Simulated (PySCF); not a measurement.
Se(SH)(SMe) (CH₄S₂Se), SMILES CS[Se]S. Atoms are numbered in the order given.

```xyz
8

Se     0.0351     0.1172     0.8481
S      0.3960     2.0095    -0.3083
H      1.7601     2.0077    -0.2206
S      0.2446    -1.5318    -0.6113
C     -1.3633    -1.5110    -1.4809
H     -2.2031    -1.6755    -0.7795
H     -1.3266    -2.3397    -2.2169
H     -1.4918    -0.5526    -2.0200
```
Charge 0, spin multiplicity 1.

Coordinates come from a PBE-D3(BJ)/def2-SVP optimisation. The structure was generated by enumeration, and PubChem lists no compound with its InChIKey, so it may never have been made. Other conformers were not sampled.

Two levels are set side by side: PBE/pcSseg-1 (PySCF) and HF/pcSseg-1 (PySCF). GIAO shifts against H2S (³³S), Me2Se (⁷⁷Se), TMS (¹H), TMS (¹³C) at the same level; non-relativistic, no solvent, atoms listed together averaged. Differences are taken from unrounded values.

```
quantity                 HF
--------------------  -----
δ(⁷⁷Se) of Se1 (ppm)  673.6
δ(³³S) of S2 (ppm)    167.6
δ(¹H) of H3 (ppm)      4.20
δ(³³S) of S4 (ppm)    239.2
δ(¹³C) of C5 (ppm)     27.5
```

Q: What does PBE give, and how far is it from HF? (The exact figures need the calculation; the answer reports its results.)

A: 
```
quantity                PBE  PBE minus HF
--------------------  -----  ------------
δ(⁷⁷Se) of Se1 (ppm)  964.2         290.6
δ(³³S) of S2 (ppm)    261.5          93.9
δ(¹H) of H3 (ppm)      4.35          0.15
δ(³³S) of S4 (ppm)    376.6         137.4
δ(¹³C) of C5 (ppm)     32.1           4.6
```

Rough cost on one machine, each run with all the roots and properties that it gave: HF against PBE within a factor of 2.
